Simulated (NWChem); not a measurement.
```json
[
 {"": "A", "SMILES": "[F][Zn][SeH]", "formula": "ZnHSeF", "geometry optimised at": "PBE0/def2-SVP"},
 {"": "B", "SMILES": "Br[Si](N)(F)O", "formula": "SiNH3OBrF", "geometry optimised at": "PBE-D3(BJ)/def2-SVP"},
 {"": "C", "SMILES": "[NH2][Be][SH]", "formula": "BeNH3S", "geometry optimised at": "B3LYP/6-31G* (spherical d)"},
 {"": "D", "SMILES": "[OH][SnH]([Cl])[Cl]", "formula": "SnH2OCl2", "geometry optimised at": "PBE0/def2-SVP"}
]
```

### Question
Rank by lowest singlet excitation energy, lowest first, as NWChem gives it at PBE/def2-SVP, TDA; def2 core potentials past Kr. Flexible species stand in one conformer each, which need not be the lowest.

### Answer
A (4.12 eV), D (4.72 eV), C (5.55 eV), B (6.29 eV)
